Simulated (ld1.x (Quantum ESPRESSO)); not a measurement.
LDA (PZ) ultrasoft dataset for Ru (Z = 44), scalar-relativistic all-electron reference.

ld1.x (Quantum ESPRESSO) 7.5 input, shortened:

```
&input
   title='Ru', zed=44., rel=1, dft='PZ', iswitch=3,
   config='[Kr] 4d6 5s0 5p0'
 /
 &inputp
   pseudotype=3, tm=.true., lloc=-1, rcloc=2.65,
   nlcc=.true., new_core_ps=.true., rcore=0.35
 /
6
5S  1  0   0.00   0.00  2.05  2.80  0.0
5S  1  0   0.00  -0.95  2.05  2.80  0.0
4P  2  1   6.00   0.00  0.50  0.55  0.0
5P  3  1   0.00   0.00  0.50  0.55  0.0
4D  3  2   6.00   0.00  1.25  1.45  0.0
4D  3  2   0.00  -0.95  1.25  1.45  0.0
 &test
   configts(1)='4p6 4d6 5s0 5p0'
 /
```

Problem. Does this generation succeed?

Solution. No. ld1.x (Quantum ESPRESSO) 7.5 stopped with "run_pseudo: Errors in PS-KS equation": the pseudo-atom solver did not find the valence states with the expected number of nodes, which is the usual sign of a ghost state. Before that it printed "Warning: n=2, l=1 expected 0 nodes, found 1".

Run time: the run behind this lasted 2.6 s of wall time on one thread (processor not recorded).
